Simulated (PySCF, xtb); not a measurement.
3-silylpropylsilane (C3H12Si2), SMILES [SiH3]CCC[SiH3]. One conformer was computed; it need not be the lowest.

Harmonic wavenumbers (cm⁻¹) from GFN2-xTB run with xtb at its own minimum, in rising order: 66, 93, 118, 192, 202, 285, 394, 502, 521, 549, 554, 690, 711, 749, 782, 783, 790, 791, 804, 811, 830, 955, 979, 1112, 1118, 1139, 1247, 1288, 1318, 1357, 1479, 1481, 1512, 2241, 2244, 2248, 2251, 2254, 2257, 2925, 2944, 2952, 2959, 2972, 2974.

### Question
What does ωB97X-D3(BJ)/def2-SVP run with PySCF 2.14.0 give at its own minimum? (Estimate from the structure and the level; the computed values follow.)

### Answer
73, 90, 139, 182, 220, 265, 395, 501, 535, 606, 612, 694, 734, 783, 869, 940, 943, 951, 953, 962, 965, 977, 977, 1099, 1119, 1140, 1266, 1278, 1335, 1386, 1441, 1445, 1487, 2239, 2240, 2249, 2251, 2251, 2255, 3060, 3067, 3071, 3108, 3123, 3125. Paired by order, the mean absolute difference is 52 cm⁻¹ and the zero-point energies are 82.1 and 84.9 kcal/mol.
